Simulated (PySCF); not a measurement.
Members of one series of related molecules.

All values: B3LYP/def2-SVPD (PySCF) at PBE0-D3(BJ)/def2-SVP geometries, gas phase, one conformer each. Core orbitals are frozen in the response; Δα² is half the sum of the squared differences of the principal polarisabilities.

Task: Rank by polarisability anisotropy Δα, highest first.
A. `C#Cc1cccs1`
B. `FC(F)(F)C(F)(F)C#C`
C. `C#CB(Cl)Cl`
D. `C#CC(Cl)(Cl)Cl`
E. `[CH:1]#[C:2][CH2:3][CH:4]=[CH2:5]` with C2–C3–C4–C5 -123°
F. `[CH:1]#[C:2][CH:3]1[CH2:4][CH2:5][CH2:6]1` with C2–C3–C4–C5 -143°, C3–C4–C5–C6 19°, C4–C5–C6–C3 -19°, C2–C3–C6–C5 143°

Result: A (10.64 Å³), C (5.50 Å³), E (5.18 Å³), F (4.88 Å³), B (3.36 Å³), D (2.52 Å³).

Task: Rank by HOMO energy, highest first.
A. `C#CB(O)O`
B. `C#CC(F)(F)C(F)(F)F`
C. `C#CC1=CC=CS1`
D. `C#CC1CCC1`
E. `ClB(C#C)Cl`
F. `C#Cc1ccccn1`

Result: C (-6.42 eV), F (-7.02 eV), D (-7.33 eV), A (-8.09 eV), E (-8.37 eV), B (-9.14 eV).

Task: Rank by mean static polarisability, highest first.
A. `C#CC1=CC=CS1` (C6H4S)
B. `C#Cc1ccncc1` (C7H5N)
C. `C#CCC(F)(F)F` (C4H3F3)
D. `BC#C` (C2H3B)
E. `C#CB(Cl)Cl` (C2HBCl2)
F. `OB(C#C)O` (C2H3BO2)

Result: A (13.48 Å³), B (13.19 Å³), E (9.72 Å³), C (7.32 Å³), F (6.65 Å³), D (5.80 Å³).

All values together:

```tsv
SMILES	formula	μ (D)	HOMO (eV)	LUMO (eV)	α (Å³)	Δα (Å³)	electrons	α per electron (Å³)	ΔSCF removal energy (eV)
C#CCC(F)(F)F	C4H3F3	2.01	-8.11	0.01	7.32	3.65	54	0.136	10.86
C#Cc1ccncc1	C7H5N	2.01	-7.36	-1.85	13.19	10.50	54	0.244	–
C#Cc1ccccn1	C7H5N	2.38	-7.02	-1.64	13.31	11.37	54	0.246	9.01
BC#C	C2H3B	1.03	-7.86	-2.64	5.80	4.58	20	0.290	10.50
C#CB(O)O	C2H3BO2	1.47	-8.09	-0.85	6.65	4.04	36	0.185	10.89
C#Cc1cccs1	C6H4S	0.91	-6.42	-1.45	13.48	10.64	56	0.241	8.40
C#CC(Cl)(Cl)Cl	C3HCl3	1.76	-8.49	-1.44	11.63	2.52	70	0.166	–
C#CCC=C	C5H6	0.57	-7.39	-0.26	8.99	5.18	36	0.250	9.58
C#CC1CCC1	C6H8	0.87	-7.33	0.39	10.30	4.88	44	0.234	9.68
C#CC1CCCC1	C7H10	0.99	-7.28	0.29	11.88	4.68	52	0.228	9.60
C#CC(F)(F)C(F)(F)F	C4HF5	2.48	-9.14	-0.91	7.51	3.36	70	0.107	11.85
C#CB(Cl)Cl	C2HBCl2	1.74	-8.37	-2.61	9.72	5.50	52	0.187	10.66
```

Conformers: `[CH:1]#[C:2][B:3]([OH:4])[OH:5]` with C2–B3–O4–H 1°, C2–B3–O5–H 180°; `[CH:1]#[C:2][CH2:3][CH:4]=[CH2:5]` with C2–C3–C4–C5 -123°; `[CH:1]#[C:2][CH:3]1[CH2:4][CH2:5][CH2:6]1` with C2–C3–C4–C5 -143°, C3–C4–C5–C6 19°, C4–C5–C6–C3 -19°, C2–C3–C6–C5 143°; `[CH:1]#[C:2][CH:3]1[CH2:4][CH2:5][CH2:6][CH2:7]1` with C2–C3–C4–C5 119°, C3–C4–C5–C6 29°, C4–C5–C6–C7 -43°, C5–C6–C7–C3 39°.

A dash marks a removal energy that wasn't run or isn't settled.

Task: By how much does the ΔSCF value exceed −ε(HOMO) over the species that have both?

Result: By 1.99 to 2.80 eV, 2.40 eV on average, over 10 species.

Cost: 12 timed runs behind this (TDDFT B3LYP/def2-SVPD; inputs of 6 to 17 atoms) needed 9.1 s to 3.7 min of wall time each (median 83 s), on one thread of Arm Neoverse V2 (where recorded). Some hosts were shared with other jobs, which can slow a run.
